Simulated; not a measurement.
C III, configuration [He] 2s2.

Method: Dirac Kohn-Sham, HCTH/407, spin-unpolarised, spherical densities, point nucleus; computed with a radial shooting solver on a logarithmic mesh with Libxc functionals.

Energy parts (eV):
| part | energy |
|---|---|
| total | -993.540 |
| kinetic | 990.143 |
| electron-nucleus | -2191.639 |
| Hartree | 327.680 |
| exchange-correlation | -119.724 |

Orbitals (lengths in bohr, moments of r in powers of bohr; r(max) is where P^2 peaks; r(90%) holds 90 % of the orbital's charge):
| orbital | occ. | eigenvalue (eV) | r(90%) | r(max) | <r> | <1/r> |
|---|---|---|---|---|---|---|
| 1s1/2 | 2 | -308.9584 | 0.482 | 0.1744 | 0.2693 | 5.659 |
| 2s1/2 | 2 | -40.6071 | 2.11 | 1.127 | 1.363 | 1.053 |

The highest occupied level is 2s1/2 at -40.607 eV. For comparison, the ionisation energy in NIST's Atomic Spectra Database is 47.888 eV (measured). In exact Kohn-Sham theory the highest level is minus the ionisation energy, but local and semilocal functionals leave it too shallow, through self-interaction and a potential that decays too fast; potentials with the right tail come closer. The density falls to 0.001 e/bohr^3 at r = 2.80 bohr.

The run behind this needed 0.04 s on one thread (processor not recorded).
